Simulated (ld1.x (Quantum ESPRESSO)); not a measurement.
## Building the TM potential for Si (Z = 14) (revPBE, scalar-relativistic).

* Element: silicon (Si)
* Generator: ld1.x (Quantum ESPRESSO) 7.5
* Type: norm-conserving Troullier–Martins (Kleinman–Bylander form)
* Functional: revPBE
* Relativity: scalar-relativistic
* Frozen core: [He]
* Valence charge: 12
* Reference configuration: 2s2 2p6 3s2 3p1 (charge +1)
* Partial waves: 2s (bound): rc 0.60 bohr; 2p (bound): rc 0.90 bohr
* Local potential: all-electron potential smoothed inside 0.55 bohr (lloc = -1)
* Core correction: Bessel-smoothed model core inside 0.60 bohr

Occupied shells without a wave of their own: 3p, 3s. They enter only through the test configuration that unscreens the potential, and ld1.x also counts them in the model core charge.

Calculated quality:

```
Cutoffs needed           : over 300 Ry and over 300 Ry (the cutoffs (Ry, on a coarse ladder) from which the occupation-weighted sum of valence levels, in a spherical-Bessel basis at the reference potential, stays within 10 and 1 mRy of its value at 400 Ry)
Ghost test               : no extra level below or beside the all-electron valence levels (s, p, d, f tested) (spherical-Bessel basis up to 400 Ry, 20 bohr box)
Largest excitation error : -781 meV (all-electron minus pseudo) for 2s2 2p6 3s1 3p0, out of 7 test configurations
```

ld1.x takes every shell without a wave as core, so the model core holds the 3p, 3s electrons as well and exchange and correlation see them twice. This cancels in the reference configuration, but the file is broken for other ones, and its errors say nothing about a proper core correction.

Generation and tests took about 2.9 s on one core of a shared server CPU.
